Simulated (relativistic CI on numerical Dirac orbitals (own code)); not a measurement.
# Lv⁸⁵⁺: what numerical and physical settings do to a radial Dirac CI calculation

Reference input:

```
atom Lv  Z=116  charge=85  electrons=31
nucleus A=293  rms_radius_fm=6.1226
hamiltonian dirac-coulomb  breit=on  qed=on  c_scale=1
orbitals kli  potential=per-configuration
slater_scale 1
correlation none
mixing on
grid step=0.0125 r_max=2
scf mixing=0.4 start=green max_iterations=150 tolerance=2e-08 node_fill=0.05
configurations
  [Ar] 3d10 4s2 4p
end
```

Computed lowest total energy -44371.78394 Ha, first excitation 9658492.4 cm⁻¹, 10 SCF steps. Runs with settings changed; * marks those that are bad on purpose (the QED terms keep the true α when c is scaled):

| Changed | Outcome | Lowest level | ΔE (Ha) | First excitation (cm⁻¹) | SCF steps | Message |
| --- | --- | --- | --- | --- | --- | --- |
| speed of light × 10 | converged | 4p 2P°_1/2 | 7370 | 54863.3 | 9 |  |
| nuclear radius 5.5103 fm, SCF mixing 0.9, Slater scale 0.5 | converged | 4p 2P°_1/2 | -27.7 | 9670151.8 | 7 |  |
| Slater scale 1.2 | converged | 4p 2P°_1/2 | 0 | 9658492.4 | 10 |  |
| nuclear radius 7.9594 fm | converged | 4p 2P°_1/2 | 82.7 | 9623342.3 | 10 |  |
| node fill of the KLI weights 5 * | converged | 4p 2P°_1/2 | -0.332 | 9671338.9 | 10 |  |
| SCF tolerance 0.3 * | converged | 4p 2P°_1/2 | -0.181 | 9668395.5 | 3 |  |
